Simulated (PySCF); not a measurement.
GeAt and its ions

PBE0; Ge cc-pVDZ-PP with ECP10, At cc-pVDZ-PP with ECP60; scalar-relativistic core potentials (PySCF 2.14). Neutral (UKS): doublet (π ↑), Re = 2.633 Å, ωe = 215 cm⁻¹, De = 2.89 eV, HOMO -5.10 eV, LUMO -3.21 eV.

GeAt⁺ (UKS): singlet (closed shell), Re = 2.497 Å, ωe = 269 cm⁻¹. The energies at the minima are -557.05724 hartree for GeAt and -556.79817 for GeAt⁺.

Problem. Work out the adiabatic ionisation energy, without and with harmonic zero-point energies (1 hartree = 27.2114 eV, 1 eV = 8065.5 cm⁻¹), and the change of the bond length.

Solution. At PBE0: 0.25907 hartree = 7.050 eV between the minima; the zero-point term (269.0 − 215.0)/2 cm⁻¹ = +0.003 eV makes it 7.053 eV. Re changes by -13.6 pm against the neutral. The electron leaves a π orbital, and the shorter bond of the ion fits an antibonding orbital, or a change in how ionic the bond is.

Spin–orbit coupling is left out, which matters for elements this heavy, above all for dissociation energies. States were picked by a PBE0 search and need not be the measured ground states.
